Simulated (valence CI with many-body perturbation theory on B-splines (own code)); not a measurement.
## E1 line list for Cn¹⁰⁷⁺

Calculated by configuration interaction combined with many-body perturbation theory (CI+MBPT): three valence electrons over a frozen Dirac-Fock core [He], radial functions for each j: 11 s, 11 p, 10 d, 8 f, 5 g, 2 h, with the one-electron correlation potential Σ1 (screened to all orders), the two-electron term Σ2, the three-electron term Σ3, Breit, model QED; selected single and double excitations, second order for the rest, scaled by the run's own slope (own B-spline code, finite nucleus).

The last digits are not significant, and no measured levels were compared; by estimate large intervals hold to a few tenths of a per cent, small ones and those within an open d or f shell to about a per cent. The start configuration was taken from a lighter ion of the sequence.

Lines 1 to 50 of 550 in falling wavelength, among levels below 48863 eV, chosen from the strongest by gf and those to the six lowest levels. Wavelengths and rates use the calculated energies. Electric multipoles are in the length gauge, E1 and E2 with the static RPA response of the core. Weak lines are less certain than strong ones. Lines between different terms over intervals too small for the method are left out, as are lines whose strength nearly cancels. The highest levels of a list are the least certain.

Levels are named by their leading jj configuration (3d3/2^4 stands for four electrons in 3d with j = 3/2), which in mixed levels can hold well under half, so a name can repeat and another be missing. Letters in brackets count levels of one name in rising energy.

| λ vac (Å) | Upper | Lower | A (s⁻¹) | S (a.u.) with core polarisation | S without |
| --- | --- | --- | --- | --- | --- |
| 302.0 | (2s^2 6g7/2) J=7/2 | (2s^2 6f5/2) J=5/2 | 4.29e+09 | 4.67e-01 | 4.67e-01 |
| 292.1 | (2s 2p1/2 5g9/2) J=11/2 | (2s 2p1/2 5f7/2) J=9/2 | 1.54e+09 | 2.27e-01 | 2.27e-01 |
| 276.1 | (2s^2 6f7/2) J=7/2 | (2s^2 6d5/2) J=5/2 | 7.54e+09 | 6.26e-01 | 6.26e-01 |
| 180.4 | (2s^2 5g7/2) J=7/2 | (2s^2 5f5/2) J=5/2 | 5.83e+09 | 1.35e-01 | 1.35e-01 |
| 178.6 | (2s 2p1/2 5g7/2) J=7/2 [a] | (2s 2p1/2 5f5/2) J=5/2 [a] | 6.42e+09 | 1.44e-01 | 1.44e-01 |
| 177.1 | (2s 2p1/2 5g7/2) J=9/2 | (2s 2p1/2 5f5/2) J=7/2 | 6.60e+09 | 1.81e-01 | 1.81e-01 |
| 176.4 | (2p1/2^2 5g7/2) J=7/2 | (2p1/2^2 5f5/2) J=5/2 | 6.71e+09 | 1.46e-01 | 1.46e-01 |
| 170.2 | (2p1/2^2 5f7/2) J=7/2 | (2p1/2^2 5d5/2) J=5/2 | 1.30e+10 | 2.52e-01 | 2.52e-01 |
| 166.2 | (2s 2p1/2 5f7/2) J=7/2 [b] | (2s 2p1/2 5d5/2) J=5/2 [b] | 1.30e+10 | 2.36e-01 | 2.36e-01 |
| 165.7 | (2s 2p1/2 5f7/2) J=5/2 | (2s 2p1/2 5d5/2) J=3/2 | 1.27e+10 | 1.71e-01 | 1.71e-01 |
| 165.2 | (2s 2p1/2 5f7/2) J=7/2 [a] | (2s 2p1/2 5d5/2) J=5/2 [a] | 1.44e+10 | 2.56e-01 | 2.56e-01 |
| 164.5 | (2s 2p1/2 5f7/2) J=9/2 | (2s 2p1/2 5d5/2) J=7/2 | 1.44e+10 | 3.16e-01 | 3.16e-01 |
| 162.0 | (2s^2 5f7/2) J=7/2 | (2s^2 5d5/2) J=5/2 | 1.53e+10 | 2.56e-01 | 2.56e-01 |
| 133.7 | (2s^2 6f5/2) J=5/2 | (2s^2 6d3/2) J=3/2 | 6.13e+10 | 4.34e-01 | 4.34e-01 |
| 127.2 | (2s^2 6d5/2) J=5/2 | (2s^2 6p3/2) J=3/2 | 8.27e+10 | 5.04e-01 | 5.04e-01 |
| 87.08 | (2p1/2^2 4f7/2) J=7/2 | (2p1/2^2 4d5/2) J=5/2 | 2.76e+10 | 7.20e-02 | 7.20e-02 |
| 86.12 | (2s 2p1/2 4f7/2) J=7/2 [b] | (2s 2p1/2 4d5/2) J=5/2 [b] | 2.59e+10 | 6.55e-02 | 6.55e-02 |
| 84.80 | (2s 2p1/2 4f7/2) J=7/2 [a] | (2s 2p1/2 4d5/2) J=5/2 [a] | 2.96e+10 | 7.12e-02 | 7.12e-02 |
| 83.62 | (2s 2p1/2 4f7/2) J=9/2 | (2s 2p1/2 4d5/2) J=7/2 | 3.12e+10 | 8.99e-02 | 8.99e-02 |
| 78.25 | (2s 2p1/2 5f5/2) J=3/2 | (2s 2p1/2 5d3/2) J=1/2 | 9.37e+10 | 8.87e-02 | 8.87e-02 |
| 77.80 | (2p1/2^2 5f5/2) J=5/2 | (2p1/2^2 5d3/2) J=3/2 | 1.28e+11 | 1.78e-01 | 1.78e-01 |
| 77.72 | (2s 2p1/2 5f5/2) J=5/2 [b] | (2s 2p1/2 5d3/2) J=3/2 [b] | 1.06e+11 | 1.48e-01 | 1.48e-01 |
| 76.86 | (2s 2p1/2 5f5/2) J=5/2 [a] | (2s 2p1/2 5d3/2) J=3/2 [a] | 1.31e+11 | 1.76e-01 | 1.76e-01 |
| 76.61 | (2s 2p1/2 5f5/2) J=7/2 | (2s 2p1/2 5d3/2) J=5/2 | 1.33e+11 | 2.36e-01 | 2.36e-01 |
| 76.35 | (2s^2 5f5/2) J=5/2 | (2s^2 5d3/2) J=3/2 | 1.33e+11 | 1.76e-01 | 1.76e-01 |
| 74.27 | (2s 2p1/2 5d5/2) J=7/2 | (2s 2p1/2 5p3/2) J=5/2 | 1.86e+11 | 3.01e-01 | 3.01e-01 |
| 74.17 | (2p1/2^2 5d5/2) J=5/2 | (2p1/2^2 5p3/2) J=3/2 | 1.87e+11 | 2.26e-01 | 2.26e-01 |
| 73.88 | (2s 2p1/2 5d5/2) J=5/2 [a] | (2s 2p1/2 5p3/2) J=3/2 [a] | 1.90e+11 | 2.26e-01 | 2.26e-01 |
| 73.80 | (2s 2p1/2 5d5/2) J=3/2 | (2s 2p1/2 5p3/2) J=1/2 | 1.44e+11 | 1.14e-01 | 1.14e-01 |
| 73.72 | (2s 2p1/2 5d5/2) J=5/2 [b] | (2s 2p1/2 5p3/2) J=3/2 [b] | 1.63e+11 | 1.93e-01 | 1.93e-01 |
| 73.37 | (2s^2 5d5/2) J=5/2 | (2s^2 5p3/2) J=3/2 | 1.93e+11 | 2.26e-01 | 2.26e-01 |
| 40.50 | (2s 2p1/2 4f5/2) J=5/2 [b] | (2s 2p1/2 4d3/2) J=3/2 [b] | 2.07e+11 | 4.08e-02 | 4.08e-02 |
| 40.49 | (2p1/2^2 4f5/2) J=5/2 | (2p1/2^2 4d3/2) J=3/2 | 2.54e+11 | 5.00e-02 | 5.00e-02 |
| 40.07 | (2s 2p1/2 4f5/2) J=7/2 | (2s 2p1/2 4d3/2) J=5/2 | 1.75e+11 | 4.45e-02 | 4.45e-02 |
| 40.04 | (2s 2p1/2 4f5/2) J=5/2 [a] | (2s 2p1/2 4d3/2) J=3/2 [a] | 2.56e+11 | 4.87e-02 | 4.87e-02 |
| 39.49 | (2s 2p1/2 4d3/2) J=5/2 | (2s^2 4d3/2) J=3/2 | 1.70e+11 | 3.10e-02 | 3.10e-02 |
| 38.75 | (2p1/2^2 4d5/2) J=5/2 | (2p1/2^2 4p3/2) J=3/2 | 4.72e+11 | 8.13e-02 | 8.13e-02 |
| 38.07 | (2s 2p1/2 4d5/2) J=7/2 | (2s 2p1/2 4p3/2) J=5/2 | 3.78e+11 | 8.24e-02 | 8.24e-02 |
| 37.37 | (2s 2p1/2 4d5/2) J=5/2 [a] | (2s 2p1/2 4p3/2) J=3/2 [a] | 4.66e+11 | 7.21e-02 | 7.21e-02 |
| 36.28 | (2s 2p1/2 4d5/2) J=5/2 [b] | (2s 2p1/2 4p3/2) J=3/2 [b] | 2.79e+11 | 3.94e-02 | 3.94e-02 |
| 36.16 | (2s^2 4d5/2) J=5/2 | (2s^2 4p3/2) J=3/2 | 4.71e+11 | 6.59e-02 | 6.59e-02 |
| 30.54 | (2s^2 6d3/2) J=3/2 | (2s^2 6p1/2) J=1/2 | 4.41e+12 | 2.48e-01 | 2.48e-01 |
| 30.14 | (2s^2 6p3/2) J=3/2 | (2s^2 6s) J=1/2 | 4.64e+12 | 2.51e-01 | 2.51e-01 |
| 18.80 | (2p1/2^2 2p3/2) J=3/2 | (2s 2p1/2 2p3/2) J=5/2 | 1.30e+11 | 1.70e-03 | 1.70e-03 |
| 17.55 | (2s 2p1/2 5d3/2) J=3/2 [b] | (2s 2p1/2 5p1/2) J=1/2 [b] | 5.89e+12 | 6.29e-02 | 6.29e-02 |
| 17.52 | (2s 2p1/2 5d3/2) J=1/2 | (2s 2p1/2 5p1/2) J=1/2 [b] | 9.28e+12 | 4.92e-02 | 4.92e-02 |
| 17.37 | (2p1/2^2 5d3/2) J=3/2 | (2p1/2^2 5p1/2) J=1/2 | 1.08e+13 | 1.12e-01 | 1.12e-01 |
| 17.35 | (2s^2 5d3/2) J=3/2 | (2s^2 5p1/2) J=1/2 | 1.09e+13 | 1.12e-01 | 1.12e-01 |
| 17.35 | (2s 2p1/2 5d3/2) J=3/2 [a] | (2s 2p1/2 5p1/2) J=1/2 [a] | 1.08e+13 | 1.11e-01 | 1.11e-01 |
| 17.31 | (2s 2p1/2 5d3/2) J=5/2 | (2s 2p1/2 5p1/2) J=3/2 | 1.09e+13 | 1.68e-01 | 1.68e-01 |

The run behind this took 1.7 min (wall time) on one thread of Arm Neoverse V1. The host was shared, so the time is rough.
